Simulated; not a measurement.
Reactions of `[NH2][AlH][CH2][SiH3]`.

Computed with an electronic-structure code on PBE0-D4/def2-TZVP structures; ΔE is electronic, products minus reactants. CCSD(T)/CBS adds triple-zeta CCSD(T) − MP2 to the extrapolated MP2 energy (def2 sets, frozen cores). This one scheme is used for every species. Functionals use def2-TZVPP. B3LYP here is the variant with VWN-RPA as its local correlation; programs differ in this. For As, Se outer-core shells are correlated without core-valence functions, which leaves a few kJ/mol of doubt a bond. Scalar relativity is left out up to krypton. Each species was taken in one conformer, which may not be the lowest. Close contacts that the SMILES don't draw, and that count in the energies: Cl···Al 2.70 Å in `[NH2][AlH][CH2]Cl`; Cl···Al 2.50 Å in `[SiH3][CH2][AlH][SiH2]Cl`.

```json
{"reaction": "`[NH2][AlH][CH2][SiH3]` + `N=[CH][Al]1[CH2][CH2]1` → `N=[CH][AlH][CH2][SiH3]` + `[NH2][Al]1[CH2][CH2]1`", "B3LYP-D4 (eV)": "0.11", "ωB97X-V (eV)": "0.08", "CCSD(T)/CBS(def2) (eV)": "0.09"}
{"reaction": "`[NH2][AlH][CH2][SiH3]` + `[SiH3][AsH2]` → `[SiH3]C[AsH][SiH3]` + `[NH2][AlH2]`", "B3LYP-D4 (eV)": "0.46", "ωB97X-V (eV)": "0.48", "CCSD(T)/CBS(def2) (eV)": "0.46"}
{"reaction": "`[NH2][AlH][CH2][SiH3]` + H₂Se → `[NH2][AlH][SeH]` + `C[SiH3]`", "B3LYP-D4 (eV)": "-1.13", "ωB97X-V (eV)": "-1.13", "CCSD(T)/CBS(def2) (eV)": "-1.16"}
{"reaction": "`[NH2][AlH][CH2][SiH3]` + `C[SiH2]F` → `F[SiH2]CC[SiH3]` + `[NH2][AlH2]`", "B3LYP-D4 (eV)": "0.80", "ωB97X-V (eV)": "0.78", "CCSD(T)/CBS(def2) (eV)": "0.83"}
{"reaction": "`[NH2][AlH][CH2][SiH3]` + `BO` → `B[O][AlH][NH2]` + `C[SiH3]`", "B3LYP-D4 (eV)": "-1.34", "ωB97X-V (eV)": "-1.29", "CCSD(T)/CBS(def2) (eV)": "-1.29"}
{"reaction": "`[NH2][AlH][CH2][SiH3]` + HCl → `[NH2][AlH][CH2]Cl` + SiH₄", "B3LYP-D4 (eV)": "0.77", "ωB97X-V (eV)": "0.79", "CCSD(T)/CBS(def2) (eV)": "0.84"}
{"reaction": "`[NH2][AlH][CH2][SiH3]` + `[SiH3]Cl` → `[SiH3][CH2][AlH][SiH2]Cl` + NH₃", "B3LYP-D4 (eV)": "1.03", "ωB97X-V (eV)": "1.02", "CCSD(T)/CBS(def2) (eV)": "1.02"}
{"reaction": "`[NH2][AlH][CH2][SiH3]` + `C=C[Si](N)(O)[SiH3]` → `C=[CH][AlH][CH2][SiH3]` + `N[Si](N)(O)[SiH3]`", "B3LYP-D4 (eV)": "0.32", "ωB97X-V (eV)": "0.30", "CCSD(T)/CBS(def2) (eV)": "0.30"}
{"reaction": "`[NH2][AlH][CH2][SiH3]` + HCl → `[NH2][AlH][Cl]` + `C[SiH3]`", "B3LYP-D4 (eV)": "-1.64", "ωB97X-V (eV)": "-1.65", "CCSD(T)/CBS(def2) (eV)": "-1.62"}
```

Largest T1 diagnostic: 0.014, for `BO`.

Wall times of runs on species here (2 to 15 atoms): PBE0-D4/def2-TZVPP single point (24 runs), 0.2 to 6.5 s each on 2 to 4 threads, plus one NVIDIA H100 GPU for 2 of the runs; wB97X-V/def2-TZVPP single point (24 runs), 0.6 to 16 s each on 2 to 4 threads, plus one NVIDIA H100 GPU for 2 of the runs; CCSD(T)/def2-TZVPP single point (24 runs), 0.25 s to 17 min each on 2 to 4 threads, plus one NVIDIA H100 GPU for 3 of the runs; PBE0-D4/def2-TZVP vibrational analysis (18 runs), 1.5 s to 2.6 min each on 2 to 4 threads. They ran on various AMD EPYC, Arm Neoverse and Intel Xeon processors (where recorded). Some hosts and some GPUs were shared, so the times are rough. The program was a development build.
